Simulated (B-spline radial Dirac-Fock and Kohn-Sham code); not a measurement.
# The L3-M23M23 Auger spectrum of Db⁴⁺

System: dubnium as Db⁴⁺, [Rn] 5f14 6d1 (predicted ground configuration).

Model: Dirac-Fock ΔSCF + Breit + QED. Program: a radial atomic solver. The two-hole levels come from diagonalising the Coulomb interaction among the jj configurations; intensities are independent-particle Coulomb rates. Kinetic energies are from the vacuum level. Correlation energy is missing from these numbers. Open outer shells are spectators and are not coupled to the holes.

```
kinetic energy (eV)  J  leading jj holes (weight)  leading LS term (weight)  intensity (%)
             7231.8  0                M2M2 (1.00)                ³P0 (0.66)            0.1
             9046.6  2                M2M3 (1.00)                ¹D2 (0.67)           34.8
             9060.5  1                M2M3 (1.00)                ³P1 (1.00)           15.1
            10828.5  0                M3M3 (1.00)                ¹S0 (0.66)           11.9
            10857.4  2                M3M3 (1.00)                ³P2 (0.67)           38.1
```

The strongest line, by its leading LS label ³P2, lies at 10857.4 eV. The mean weight of the leading component is 1.00 in jj and 0.73 in LS coupling, so jj labels describe these levels better.

Values without a named source are computed, but for edge energies of neutral atoms, which are taken from tables.
